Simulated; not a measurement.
`C[Si](Cl)(Cl)I` and `F[Si](Cl)(Cl)I` differ in one atom or group.

PBE0-D4/def2-TZVP geometries, multiplicity 1.

Elements past krypton have def2 core potentials.

```json
{"property": "size of the dipole moment (ωB97M-V/def2-TZVPP) / D", "`C[Si](Cl)(Cl)I`": "1.82"}
{"property": "LUMO energy (PBE/def2-TZVPP) / eV", "`C[Si](Cl)(Cl)I`": "-1.70"}
{"property": "HOMO energy (ωB97M-V/def2-TZVPP) / eV", "`C[Si](Cl)(Cl)I`": "-10.06"}
{"property": "LUMO energy (ωB97M-V/def2-TZVPP) / eV", "`C[Si](Cl)(Cl)I`": "1.08"}
{"property": "size of the dipole moment (B3LYP/def2-TZVPP) / D", "`C[Si](Cl)(Cl)I`": "1.81"}
{"property": "HOMO–LUMO gap (B3LYP/def2-TZVPP) / eV", "`C[Si](Cl)(Cl)I`": "6.60"}
```

Task: Give the same properties after the change, and the shifts. (An estimate is asked.)

Result: The calculation gave: 
```csv
property,`F[Si](Cl)(Cl)I`,shift
size of the dipole moment (ωB97M-V/def2-TZVPP) / D,0.77,-1.05
LUMO energy (PBE/def2-TZVPP) / eV,-2.12,-0.42
HOMO energy (ωB97M-V/def2-TZVPP) / eV,-10.45,-0.39
LUMO energy (ωB97M-V/def2-TZVPP) / eV,0.72,-0.36
size of the dipole moment (B3LYP/def2-TZVPP) / D,0.83,-0.98
HOMO–LUMO gap (B3LYP/def2-TZVPP) / eV,6.57,-0.03
```

The zero-point energy changes by -89.1 kJ/mol with -9 modes. Dipoles are sizes alone; their direction can turn.

B3LYP here is the variant with VWN-RPA as its local correlation; programs differ in this.

Positive LUMOs are unbound, so they and the gaps depend on the basis.

Wall times of runs on species here (5 to 8 atoms): PBE0-D4/def2-TZVPP single point (2 runs), 3.1 to 3.7 s each; B97M-V/def2-TZVPP single point (2 runs), 5 to 5.5 s each; PBE0-D4/def2-TZVP relaxation (2 runs), 20 to 23 s each; PBE0-D4/def2-TZVP vibrational analysis (2 runs), 89 to 96 s each. They ran on 4 threads of Intel Xeon Platinum 8581C or Intel Xeon at 2.8 GHz. The hosts were shared, so the times are rough. The program was a development build.
